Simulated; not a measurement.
Rn85+, 1 electrons, occupied as 1s1.

All-electron calculation, scalar-relativistic Kohn-Sham, r2SCAN, spin-polarised, spherical densities, finite nucleus; open shells are filled with parallel spins first (spin-orbit coupling, left out, can overturn this in heavy ions); meta-GGA in the generalised Kohn-Sham scheme; Fermi nuclear charge, rms radius 5.6915 fm. Program: a radial shooting solver on a logarithmic mesh with Libxc functionals.

Energy parts (hartree):
| part | energy |
|---|---|
| total | -4155.3536 |
| kinetic | 5320.3794 |
| electron-nucleus | -9475.4124 |
| Hartree | 32.1215 |
| exchange-correlation | -32.4420 |

Orbitals (lengths in bohr, moments of r in powers of bohr; r(max) is where P^2 peaks):
orbital  occ.  eigenvalue (hartree)    r(max)
1s up       1             -4134.220  0.009061
2s up       0             -1046.709   0.05118
2p up       0             -956.2398   0.04215

The highest occupied level is 1s up at -112498 eV. Summed over all electrons, <r^2> = 0.0003081 bohr^2, which gives a Langevin (diamagnetic) susceptibility term of -0.000244 x 10^-6 cm^3/mol. For comparison, the ionisation energy in NIST's Atomic Spectra Database is 112842 eV (theoretical). In exact Kohn-Sham theory the highest level is minus the ionisation energy, but local and semilocal functionals leave it too shallow, through self-interaction and a potential that decays too fast; potentials with the right tail come closer. The density falls to 0.001 e/bohr^3 at r = 0.11 bohr. The spin density at the nucleus is 1748494 e/bohr^3 (1s 1748494). The electron density at the nucleus is 1.748e+06 e/bohr^3 (large components only). Spin moment in Bohr magnetons: 1.

Timing: the calculation behind this needed 0.03 s (wall time) on one thread (processor not recorded).
